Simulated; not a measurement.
Input file for CH8AlPSi2 (`[AlH2][PH][SiH]1C[SiH2]1`):

```yaml
crystal:
  periodic: [false, false, false]
  atoms:
    - {symbol: Al, position_ang: [-1.892046, 0.423588, 0.161329]}
    - {symbol: P, position_ang: [-1.399685, -1.684776, 1.332594]}
    - {symbol: Si, position_ang: [0.392149, -0.483596, 1.085385]}
    - {symbol: C, position_ang: [1.717031, -0.481582, -0.206795]}
    - {symbol: Si, position_ang: [0.616562, 0.939741, -0.857667]}
    - {symbol: H, position_ang: [-2.379873, 1.584266, 1.125031]}
    - {symbol: H, position_ang: [-2.490750, 0.106276, -1.273790]}
    - {symbol: H, position_ang: [-1.151205, -2.316953, 0.078826]}
    - {symbol: H, position_ang: [0.710761, 0.442083, 2.198997]}
    - {symbol: H, position_ang: [2.718139, -0.229958, 0.134131]}
    - {symbol: H, position_ang: [1.719334, -1.342148, -0.873346]}
    - {symbol: H, position_ang: [0.251270, 0.731845, -2.277880]}
    - {symbol: H, position_ang: [1.208612, 2.276412, -0.612115]}
basis:
  gaussian: {orbitals: def2-SVP}
correlation: {method: ccsd_t}
```

```sh
$ dft run in.yaml --threads 4 --pin off --events-out ev --progress --plain --max-ram 10444MiB
```

Log, shortened:

```
Functional definition: HF
  name "HF"
  cite "Fock, Z. Phys. 61, 126 (1930) doi:10.1007/BF01340294"
  parent pbe
  exchange = exact_x
  correlation = 0
1210 factors; integrals over basis functions are off by at most 1.2e-3 eV
mean field evaluation 1: about -32722.3827 eV, gradient 2.5e1 eV
mean field evaluation 2: about -32722.3873 eV, gradient 2.5e1 eV
mean field evaluation 4: about -32724.8015 eV, gradient 3.3e0 eV
mean field evaluation 8: about -32724.8512 eV, gradient 4.4e-4 eV
mean field -32724.85122080 eV, -1202.6161006636 hartree, gradient 1.0e-6 eV, S^2 0.000000; 0 other end points of the search recorded, 0 dependent functions left out
21 core orbitals not correlated: weight in the atoms' cores, before any rotation towards them, 1.000 or more for the frozen orbitals, at most 0.000 for the correlated occupied ones
reference -32724.85122080 eV, -1202.6161006636 hartree; 14, 14 occupied and 91, 91 virtual orbitals, 1210 factors
second order -14.48986576 eV of doubles, -0.00000000 eV of singles
cycle   1  -15.81628236 eV  change    -1.3e0 eV  update   1.1e-1
cycle   2  -16.38838036 eV  change   -5.7e-1 eV  update   3.4e-2
cycle   3  -16.47355685 eV  change   -8.5e-2 eV  update   1.5e-2
cycle   4  -16.46897777 eV  change    4.6e-3 eV  update   4.7e-3
cycle   5  -16.46725324 eV  change    1.7e-3 eV  update   1.8e-3
cycle   6  -16.46685247 eV  change    4.0e-4 eV  update   6.0e-4
cycle   7  -16.46679330 eV  change    5.9e-5 eV  update   2.1e-4
cycle   8  -16.46686462 eV  change   -7.1e-5 eV  update   7.3e-5
cycle   9  -16.46686867 eV  change   -4.0e-6 eV  update   2.6e-5
perturbative correction -0.62847814 eV, -0.0230961455 hartree
Total energy: -32741.94656760 eV, -1203.2443430709 hartree
```

Run time 5.5 s (4 threads of an Arm Neoverse V2 on a shared host); peak host memory 0.61 GiB.

The correlation energy is -17.095 eV, 3.7 % of it from (T); the T1 diagnostic reads 0.0143.
